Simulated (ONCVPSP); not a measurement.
# An odd input for ONCVPSP 4.0.1 (Sn (Z = 50))

Command:

```bash
oncvpsp.x < Sn.dat > Sn.out
```

Input:

```
# ATOM AND REFERENCE CONFIGURATION
# atsym  z   nc   nv     iexc    psfile
  Sn 50.00    8    3  -116133      cpi
#
#   n    l    f
    1    0    2.00
    2    0    2.00
    2    1    6.00
    3    0    2.00
    3    1    6.00
    3    2   10.00
    4    0    2.00
    4    1    6.00
    4    2   10.00
    5    0    2.00
    5    1    2.00
#
# PSEUDOPOTENTIAL AND OPTIMIZATION
# lmax
    2
#
#   l,   rc,      ep,       ncon, nbas, qcut
    0    2.10    0.00    3    7    3.30
    1    2.05    0.00    3    7    3.50
    2    0.95    0.00    5    8   11.90
#
# LOCAL POTENTIAL
# lloc, lpopt,  rc(5),   dvloc0
    2    5    0.95    0.00
#
# VANDERBILT-KLEINMAN-BYLANDER PROJECTORs
# l, nproj, debl
    0    2    2.10
    1    2    1.20
    2    0    3.20
#
# MODEL CORE CHARGE
# icmod, fcfact, rcfact
    1    0.65    0.00
#
# LOG DERIVATIVE ANALYSIS
# epsh1, epsh2, depsh
   -2.00    5.00    0.02
#
# OUTPUT GRID
# rlmax, drl
    6.00    0.01
#
# TEST CONFIGURATIONS
# ncnf
    4
# nvcnf
#   n    l    f
    3
    4    2   10.00
    5    0    2.00
    5    1    1.00
#
    3
    4    2   10.00
    5    0    2.00
    5    1    0.00
#
    3
    4    2   10.00
    5    0    1.00
    5    1    0.00
#
    3
    4    2   10.00
    5    0    0.00
    5    1    0.00
#
```

This is an input that runs to its end, with one change: psfile typed as cpi. The unchanged file is no sound one. Note: ghosts flagged at negative energy: s at -188.6 eV, p at -16.2 eV; no localised positive-energy state flagged. A true bound ghost makes a file unfit for plane-wave use.

Question: How does the run end?

Answer: The program refuses the input: "test_data: psfile must == psp8 or upf or both".

```
ONCVPSP  (Optimized Norm-Conservinng Vanderbilt PSeudopotential)
scalar-relativistic version 4.0.1

test_data: psfile must == psp8 or upf or both
ERROR: test_data found   1 ERROR; stopping
```
